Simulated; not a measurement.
Trend from K3+ to Fr3+: ionisation energy by Delta-SCF between NIST ground configurations, and size. Method: scalar-relativistic Kohn-Sham, r2SCAN, spin-polarised, spherical densities, finite nucleus; open shells are filled with parallel spins first (spin-orbit coupling, left out, can overturn this in heavy ions); meta-GGA in the generalised Kohn-Sham scheme; Fermi nuclear charge, rms radius of each element as measured or else 0.836 A^(1/3) + 0.57 fm; computed with a radial shooting solver on a logarithmic mesh with Libxc functionals.

| species | configuration | configuration of the ion | IE (eV) | NIST (eV) | kind | outermost | <r> outermost (bohr) |
|---|---|---|---|---|---|---|---|
| K3+ | [Ne] 3s2 3p4 | [Ne] 3s2 3p3 | 60.266 | 60.92 | semi-emp. | 3p | 1.30 |
| Rb3+ | [Ar] 3d10 4s2 4p4 | [Ar] 3d10 4s2 4p3 | 51.493 | 52.2 | semi-emp. | 4p | 1.58 |
| Cs3+ | [Kr] 4d10 5s2 5p4 | [Kr] 4d10 5s2 5p3 | 43.421 | 43 | theory | 5p | 1.92 |
| Fr3+ | [Hg] 6p4 | [Hg] 6p3 | 40.316 | 39 | theory | 6p | 2.07 |

Reference values: NIST Atomic Spectra Database (exp. = measured, semi-emp. = semi-empirical, theory = theoretical value adopted there). Open shells are spherical and high-spin; term and fine-structure splittings are not resolved. Spin-orbit splitting is averaged out at the scalar-relativistic level.

Run times: 8 timed runs behind this took 0.15 to 0.36 s of wall time each (median 0.22 s), on one thread (processor not recorded).
